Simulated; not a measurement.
Consider the ligand exchange at the Si–C bond: `CC(O)(F)[SiH2]F` + `O[SiH2]F` → `F[SiH2]O[SiH2]F` + `CC(O)F`.

Program: an electronic-structure code. Geometries: PBE0-D4/def2-TZVP. ΔE: electronic, gas phase. CCSD(T)/CBS adds triple-zeta CCSD(T) − MP2 to the extrapolated MP2 energy (def2 sets, frozen cores). Each species was taken in one conformer, which may not be the lowest.

```json
{"species": "`CC(O)(F)[SiH2]F`", "SCS-MP2/def2-QZVPP energy (Eh)": "-643.45089"}
{"species": "`O[SiH2]F`", "SCS-MP2/def2-QZVPP energy (Eh)": "-465.88194"}
{"species": "`F[SiH2]O[SiH2]F`", "SCS-MP2/def2-QZVPP energy (Eh)": "-855.42267"}
{"species": "`CC(O)F`", "SCS-MP2/def2-QZVPP energy (Eh)": "-253.97333"}
```

(1) Work out ΔE.

Largest T1 diagnostic among the species: 0.012.

Answers

(1) ΔE = (-855.42267) + (-253.97333) − (-643.45089) − (-465.88194) = -0.06317 Eh = -165.9 kJ/mol. CCSD(T)/CBS gives -158.0 kJ/mol.

In def2-TZVPP, CCSD(T) changes the Hartree–Fock value by +30.5 kJ/mol (the triples alone add +5.0 kJ/mol) and MP2 changes it by +27.9 kJ/mol. From PBE to PBE0 (25 % exact exchange), in def2-TZVPP and without D4, ΔE moves by −11.2 kJ/mol.

Wall times of runs on species here (6 to 12 atoms): PBE0-D4/def2-TZVPP single point (4 runs), 1.4 to 10 s each; CCSD(T)/def2-TZVPP single point (4 runs), 16 s to 6.9 min each. They ran on 2 to 4 threads of Arm Neoverse V2 or Intel Xeon at 2.5 GHz (where recorded). Some hosts were shared, so the times are rough. The program was a development build.
